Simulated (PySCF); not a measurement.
PySCF input for VF3, SMILES [V]([F])([F])[F] (connectivity only; charge and spin as stated), neutral, multiplicity 3, PBE/def2-TZVPD. The structure is a stationary point at PBE-D3(BJ)/def2-SVP. The multiplicity is an assumed one; other spin states were not compared.

```python
import numpy as np
from pyscf import gto, scf, dft, lo
from pyscf.data import radii
from pyscf.prop.polarizability import uks as pol

mol = gto.M(
    atom='''
    V    -0.00000000   -0.00000000    0.05143819
    F     0.00000000    0.00000000    1.77737455
    F     0.00000000    1.42320058   -0.95441386
    F     0.00000000   -1.42320059   -0.95441385
    ''',
    basis='def2-TZVPD',
    charge=0,
    spin=2,
    max_memory=1600,
    verbose=4,
)
mf = dft.UKS(mol, xc='pbe').density_fit(auxbasis='def2-universal-jkfit')
mf.grids.level = 3
mf.conv_tol = 1e-10
mf.max_cycle = 100
mf.kernel()
fine, coarse = mf.grids, dft.Grids(mol).set(level=1).build(with_non0tab=True)
for _ in range(3):  # follow internal instabilities
    mf.grids = coarse
    mo, _, stable, _ = mf.stability(return_status=True, nroots=4)
    mf.grids = fine
    if stable:
        break
    mf.kernel(mf.make_rdm1(mo, mf.mo_occ))
mf.analyze()

# [left out here: the lines that compute and print the populations, bond orders and multipoles]
```

Program output:

```
PySCF version 2.14.0

[INPUT] verbose = 4
[INPUT] num. atoms = 4
[INPUT] num. electrons = 50
[INPUT] charge = 0
[INPUT] spin (= nelec alpha-beta = 2S) = 2
[INPUT] symmetry False subgroup None
[INPUT] Mole.unit = angstrom
[INPUT] Symbol           X                Y                Z      unit          X                Y                Z       unit  Magmom
[INPUT]  1 V      0.000000000000   0.000000000000   0.051438190000 AA    0.000000000000   0.000000000000   0.097204091443 Bohr   0.0
[INPUT]  2 F      0.000000000000   0.000000000000   1.777374550000 AA    0.000000000000   0.000000000000   3.358751120272 Bohr   0.0
[INPUT]  3 F      0.000000000000   1.423200580000  -0.954413860000 AA    0.000000000000   2.689459316522  -1.803580804889 Bohr   0.0
[INPUT]  4 F      0.000000000000  -1.423200590000  -0.954413850000 AA    0.000000000000  -2.689459335419  -1.803580785992 Bohr   0.0

nuclear repulsion = 232.064104480703
number of shells = 58
number of NR pGTOs = 260
number of NR cGTOs = 168
basis = def2-TZVPD
ecp = {}


[settings echo left out]
init E= -1243.17965060232
  alpha nocc = 26  HOMO = -0.281642219056037  LUMO = -0.27846724628079
  beta  nocc = 24  HOMO = -0.508045566696191  LUMO = -0.282512130183303

WARN: HOMO -0.281642219056037 >= LUMO -0.282512130183303

cycle= 1 E= -1243.21169388616  delta_E= -0.032  |g|= 0.639  |ddm|= 2.41
  alpha nocc = 26  HOMO = -0.136167885074055  LUMO = -0.0717150909778595
  beta  nocc = 24  HOMO = -0.211973706063446  LUMO = -0.129698053686696
  HOMO = -0.136167885074  LUMO = -0.129698053687  gap/eV = 0.17605
cycle= 2 E= -1241.85199696552  delta_E= 1.36  |g|= 2.27  |ddm|= 1.32
  alpha nocc = 26  HOMO = -0.0886893672860521  LUMO = -0.0144796821819711
  beta  nocc = 24  HOMO = -0.316332457137184  LUMO = -0.0712112976975452
  HOMO = -0.0886893672861  LUMO = -0.0712112976975  gap/eV = 0.47560
cycle= 3 E= -1243.20181541194  delta_E= -1.35  |g|= 0.617  |ddm|= 1.24
  alpha nocc = 26  HOMO = -0.212489752195375  LUMO = -0.13601791795744
  beta  nocc = 24  HOMO = -0.362257784488034  LUMO = -0.164955128243095
  HOMO = -0.212489752195  LUMO = -0.164955128243  gap/eV = 1.29348
cycle= 4 E= -1243.32862333496  delta_E= -0.127  |g|= 0.214  |ddm|= 0.453
  alpha nocc = 26  HOMO = -0.199034567200126  LUMO = -0.114896339181324
  beta  nocc = 24  HOMO = -0.362272139052408  LUMO = -0.152409418218765
  HOMO = -0.1990345672  LUMO = -0.152409418219  gap/eV = 1.26873
cycle= 5 E= -1243.34191406475  delta_E= -0.0133  |g|= 0.0547  |ddm|= 0.0791
  alpha nocc = 26  HOMO = -0.201993286181047  LUMO = -0.117118165732146
  beta  nocc = 24  HOMO = -0.366861560647646  LUMO = -0.15275823685843
  HOMO = -0.201993286181  LUMO = -0.152758236858  gap/eV = 1.33975
cycle= 6 E= -1243.34258389935  delta_E= -0.00067  |g|= 0.0354  |ddm|= 0.0333
  alpha nocc = 26  HOMO = -0.199790278332926  LUMO = -0.113923724401913
  beta  nocc = 24  HOMO = -0.36637351740796  LUMO = -0.14864933370916
  HOMO = -0.199790278333  LUMO = -0.148649333709  gap/eV = 1.39162
cycle= 7 E= -1243.34299807425  delta_E= -0.000414  |g|= 0.00249  |ddm|= 0.0142
  alpha nocc = 26  HOMO = -0.199881988379106  LUMO = -0.113853538458373
  beta  nocc = 24  HOMO = -0.366353495409143  LUMO = -0.148851493912747
  HOMO = -0.199881988379  LUMO = -0.148851493913  gap/eV = 1.38861
cycle= 8 E= -1243.34300119383  delta_E= -3.12e-06  |g|= 0.000549  |ddm|= 0.0028
  alpha nocc = 26  HOMO = -0.199879011266114  LUMO = -0.113815202734373
  beta  nocc = 24  HOMO = -0.366358397646061  LUMO = -0.148785604274496
  HOMO = -0.199879011266  LUMO = -0.148785604274  gap/eV = 1.39032
cycle= 9 E= -1243.34300130403  delta_E= -1.1e-07  |g|= 0.000192  |ddm|= 0.000339
  alpha nocc = 26  HOMO = -0.199894115481268  LUMO = -0.113818592941146
  beta  nocc = 24  HOMO = -0.366366440801807  LUMO = -0.148763883393219
  HOMO = -0.199894115481  LUMO = -0.148763883393  gap/eV = 1.39132
cycle= 10 E= -1243.34300131905  delta_E= -1.5e-08  |g|= 7.26e-05  |ddm|= 0.000158
  alpha nocc = 26  HOMO = -0.199894623323645  LUMO = -0.113816069700463
  beta  nocc = 24  HOMO = -0.366374597348805  LUMO = -0.148758292645593
  HOMO = -0.199894623324  LUMO = -0.148758292646  gap/eV = 1.39149
cycle= 11 E= -1243.34300132084  delta_E= -1.79e-09  |g|= 1.9e-05  |ddm|= 4.46e-05
  alpha nocc = 26  HOMO = -0.199892362524454  LUMO = -0.113813679648322
  beta  nocc = 24  HOMO = -0.366374653216369  LUMO = -0.148756750876285
  HOMO = -0.199892362524  LUMO = -0.148756750876  gap/eV = 1.39147
cycle= 12 E= -1243.34300132097  delta_E= -1.24e-10  |g|= 5.49e-06  |ddm|= 1.03e-05
  alpha nocc = 26  HOMO = -0.199892543949727  LUMO = -0.113813924970157
  beta  nocc = 24  HOMO = -0.366374384456744  LUMO = -0.148757150770733
  HOMO = -0.19989254395  LUMO = -0.148757150771  gap/eV = 1.39146
cycle= 13 E= -1243.34300132097  delta_E= -1.82e-12  |g|= 5.2e-06  |ddm|= 5.95e-06
  alpha nocc = 26  HOMO = -0.199892787909679  LUMO = -0.113814163592554
  beta  nocc = 24  HOMO = -0.366374596033906  LUMO = -0.148757436485809
[...]
pop of  0 V 4s        0.23852 | 0.07447
pop of  0 V 5s        0.00671 | 0.00061
pop of  0 V 6s        0.00064 | 0.00046
pop of  0 V 2px       0.99998 | 0.99998
pop of  0 V 2py       0.99997 | 0.99998
pop of  0 V 2pz       0.99997 | 0.99998
pop of  0 V 3px       0.99994 | 0.99984
pop of  0 V 3py       0.99969 | 0.99968
pop of  0 V 3pz       0.99960 | 0.99964
pop of  0 V 4px       0.00290 | 0.00171
pop of  0 V 4py       0.00135 | 0.00099
pop of  0 V 4pz       0.00118 | 0.00093
pop of  0 V 5px       0.00091 | 0.00064
pop of  0 V 5py       0.00123 | 0.00098
pop of  0 V 5pz       0.00143 | 0.00124
pop of  0 V 6px       0.00029 | 0.00021
pop of  0 V 6py       0.00013 | 0.00012
pop of  0 V 6pz       0.00013 | 0.00014
pop of  0 V 3dxy      0.99294 | 0.09082
pop of  0 V 3dyz      0.27251 | 0.23214
pop of  0 V 3dz^2     0.48466 | 0.19030
pop of  0 V 3dxz      0.15929 | 0.12641
pop of  0 V 3dx2-y2    0.64504 | 0.10399
pop of  0 V 4dxy      0.00337 | 0.00004
pop of  0 V 4dyz      0.00152 | 0.00114
pop of  0 V 4dz^2     0.00141 | 0.00086
pop of  0 V 4dxz      0.00001 | 0.00000
pop of  0 V 4dx2-y2    0.00109 | 0.00066
pop of  0 V 5dxy      0.00013 | 0.00005
pop of  0 V 5dyz      0.00027 | 0.00029
pop of  0 V 5dz^2     0.00021 | 0.00023
pop of  0 V 5dxz      0.00015 | 0.00011
pop of  0 V 5dx2-y2    0.00010 | 0.00009
pop of  0 V 6dxy      0.00042 | 0.00007
pop of  0 V 6dyz      0.00020 | 0.00018
pop of  0 V 6dz^2     0.00035 | 0.00019
pop of  0 V 6dxz      0.00012 | 0.00010
pop of  0 V 6dx2-y2    0.00029 | 0.00009
pop of  0 V 4f-3      0.00014 | 0.00017
pop of  0 V 4f-2      0.00030 | 0.00025
pop of  0 V 4f-1      0.00072 | 0.00070
pop of  0 V 4f+0      0.00035 | 0.00035
pop of  0 V 4f+1      0.00024 | 0.00031
pop of  0 V 4f+2      0.00023 | 0.00024
pop of  0 V 4f+3      0.00017 | 0.00018
pop of  1 F 1s        0.99998 | 0.99998
pop of  1 F 2s        0.96090 | 0.96039
pop of  1 F 3s        0.00125 | 0.00082
pop of  1 F 4s        0.00006 | 0.00006
pop of  1 F 5s        0.00019 | 0.00004
pop of  1 F 6s        0.00016 | 0.00003
pop of  1 F 2px       0.90157 | 0.92394
pop of  1 F 2py       0.93300 | 0.94308
pop of  1 F 2pz       0.89509 | 0.89650
pop of  1 F 3px       0.00107 | 0.00087
pop of  1 F 3py       0.00140 | 0.00117
pop of  1 F 3pz       0.00215 | 0.00043
pop of  1 F 4px       0.00009 | 0.00008
pop of  1 F 4py       0.00009 | 0.00008
pop of  1 F 4pz       0.00018 | 0.00016
pop of  1 F 5px       0.00010 | 0.00012
pop of  1 F 5py       0.00019 | 0.00019
pop of  1 F 5pz       0.00020 | 0.00010
pop of  1 F 3dxy      0.00002 | 0.00000
pop of  1 F 3dyz      0.00076 | 0.00076
pop of  1 F 3dz^2     0.00098 | 0.00097
pop of  1 F 3dxz      0.00085 | 0.00079
pop of  1 F 3dx2-y2    0.00001 | 0.00000
pop of  1 F 4dxy      0.00002 | 0.00001
pop of  1 F 4dyz      0.00037 | 0.00033
pop of  1 F 4dz^2     0.00034 | 0.00026
pop of  1 F 4dxz      0.00045 | 0.00036
pop of  1 F 4dx2-y2    0.00002 | 0.00002
pop of  1 F 5dxy      0.00005 | 0.00002
pop of  1 F 5dyz      0.00023 | 0.00018
pop of  1 F 5dz^2     0.00015 | 0.00007
pop of  1 F 5dxz      0.00031 | 0.00020
pop of  1 F 5dx2-y2    0.00005 | 0.00003
pop of  1 F 4f-3      0.00000 | 0.00000
pop of  1 F 4f-2      0.00000 | 0.00000
pop of  1 F 4f-1      0.00001 | 0.00001
pop of  1 F 4f+0      0.00001 | 0.00001
pop of  1 F 4f+1      0.00001 | 0.00001
pop of  1 F 4f+2      0.00000 | 0.00000
pop of  1 F 4f+3      0.00000 | 0.00000
pop of  2 F 1s        0.99998 | 0.99998
pop of  2 F 2s        0.96170 | 0.96107
pop of  2 F 3s        0.00098 | 0.00081
pop of  2 F 4s        0.00009 | 0.00007
pop of  2 F 5s        0.00015 | 0.00005
pop of  2 F 6s        0.00012 | 0.00003
pop of  2 F 2px       0.96216 | 0.92385
pop of  2 F 2py       0.89740 | 0.90644
pop of  2 F 2pz       0.90424 | 0.91867
pop of  2 F 3px       0.00318 | 0.00108
pop of  2 F 3py       0.00179 | 0.00076
pop of  2 F 3pz       0.00145 | 0.00100
pop of  2 F 4px       0.00008 | 0.00006
pop of  2 F 4py       0.00013 | 0.00012
pop of  2 F 4pz       0.00009 | 0.00008
pop of  2 F 5px       0.00019 | 0.00014
pop of  2 F 5py       0.00018 | 0.00015
pop of  2 F 5pz       0.00017 | 0.00015
pop of  2 F 3dxy      0.00050 | 0.00050
pop of  2 F 3dyz      0.00072 | 0.00068
pop of  2 F 3dz^2     0.00049 | 0.00049
pop of  2 F 3dxz      0.00026 | 0.00026
pop of  2 F 3dx2-y2    0.00047 | 0.00048
pop of  2 F 4dxy      0.00027 | 0.00023
pop of  2 F 4dyz      0.00030 | 0.00021
pop of  2 F 4dz^2     0.00024 | 0.00022
pop of  2 F 4dxz      0.00015 | 0.00012
pop of  2 F 4dx2-y2    0.00019 | 0.00015
pop of  2 F 5dxy      0.00021 | 0.00013
pop of  2 F 5dyz      0.00018 | 0.00010
pop of  2 F 5dz^2     0.00017 | 0.00013
pop of  2 F 5dxz      0.00013 | 0.00007
pop of  2 F 5dx2-y2    0.00013 | 0.00005
pop of  2 F 4f-3      0.00000 | 0.00000
pop of  2 F 4f-2      0.00000 | 0.00000
pop of  2 F 4f-1      0.00001 | 0.00001
pop of  2 F 4f+0      0.00000 | 0.00000
pop of  2 F 4f+1      0.00000 | 0.00000
pop of  2 F 4f+2      0.00001 | 0.00001
pop of  2 F 4f+3      0.00000 | 0.00000
pop of  3 F 1s        0.99998 | 0.99998
pop of  3 F 2s        0.96170 | 0.96107
pop of  3 F 3s        0.00098 | 0.00081
pop of  3 F 4s        0.00009 | 0.00007
pop of  3 F 5s        0.00015 | 0.00005
pop of  3 F 6s        0.00012 | 0.00003
pop of  3 F 2px       0.96216 | 0.92384
pop of  3 F 2py       0.89739 | 0.90644
pop of  3 F 2pz       0.90424 | 0.91867
pop of  3 F 3px       0.00318 | 0.00108
pop of  3 F 3py       0.00179 | 0.00076
pop of  3 F 3pz       0.00145 | 0.00100
pop of  3 F 4px       0.00008 | 0.00006
pop of  3 F 4py       0.00013 | 0.00012
pop of  3 F 4pz       0.00009 | 0.00008
pop of  3 F 5px       0.00019 | 0.00014
pop of  3 F 5py       0.00018 | 0.00015
pop of  3 F 5pz       0.00017 | 0.00015
pop of  3 F 3dxy      0.00050 | 0.00050
pop of  3 F 3dyz      0.00072 | 0.00068
pop of  3 F 3dz^2     0.00049 | 0.00049
pop of  3 F 3dxz      0.00026 | 0.00026
pop of  3 F 3dx2-y2    0.00047 | 0.00048
pop of  3 F 4dxy      0.00027 | 0.00023
pop of  3 F 4dyz      0.00030 | 0.00021
pop of  3 F 4dz^2     0.00024 | 0.00022
pop of  3 F 4dxz      0.00015 | 0.00012
pop of  3 F 4dx2-y2    0.00019 | 0.00015
pop of  3 F 5dxy      0.00021 | 0.00013
pop of  3 F 5dyz      0.00018 | 0.00010
pop of  3 F 5dz^2     0.00017 | 0.00013
pop of  3 F 5dxz      0.00013 | 0.00007
pop of  3 F 5dx2-y2    0.00013 | 0.00005
pop of  3 F 4f-3      0.00000 | 0.00000
pop of  3 F 4f-2      0.00000 | 0.00000
pop of  3 F 4f-1      0.00001 | 0.00001
pop of  3 F 4f+0      0.00000 | 0.00000
pop of  3 F 4f+1      0.00000 | 0.00000
pop of  3 F 4f+2      0.00001 | 0.00001
pop of  3 F 4f+3      0.00000 | 0.00000
In total            26.00000 | 24.00000
 [note: PySCF takes these on meta-Lowdin orbitals]
 ** Mulliken atomic charges   ( Nelec_alpha | Nelec_beta ) **
charge of  0V =      1.34810  (    11.82066      9.83124 )
charge of  1F =     -0.43436  (     4.70231      4.73205 )
charge of  2F =     -0.45688  (     4.73852      4.71836 )
charge of  3F =     -0.45686  (     4.73851      4.71835 )
Dipole moment(X, Y, Z, Debye): -0.00000, -0.00010,  0.73963
Mulliken charges [ 1.6954 -0.5655 -0.5649 -0.5649] spin [ 2.0162 -0.0285  0.0062  0.0062]
lowdin charges [ 1.1323 -0.3606 -0.3858 -0.3858] spin [1.882  0.005  0.0565 0.0565]
meta_lowdin charges [ 1.3481 -0.4344 -0.4569 -0.4569] spin [ 1.9894 -0.0297  0.0202  0.0202]
bond order V1-F2: Mayer 0.775, Wiberg (Lowdin) 1.719
bond order V1-F3: Mayer 0.738, Wiberg (Lowdin) 1.661
bond order F2-F3: Mayer 0.055, Wiberg (Lowdin) 0.115
bond order V1-F4: Mayer 0.738, Wiberg (Lowdin) 1.661
bond order F2-F4: Mayer 0.055, Wiberg (Lowdin) 0.115
bond order F3-F4: Mayer 0.042, Wiberg (Lowdin) 0.154
dipole / D [-0.000e+00 -1.000e-04  7.396e-01] traceless quadrupole (Buckingham) / D A [[ 6.2157e+00 -0.0000e+00  0.0000e+00]
 [-0.0000e+00 -2.5907e+00  2.0000e-04]
 [ 0.0000e+00  2.0000e-04 -3.6250e+00]]
ESP charges [ 0.8795 -0.2677 -0.3059 -0.3059]
Isotropic polarizability 35.2193242965
Polarizability anisotropy 6.99831872399
```

The calculation finished and met its thresholds.

Cost: about 2.8 core-minutes (a rough figure).
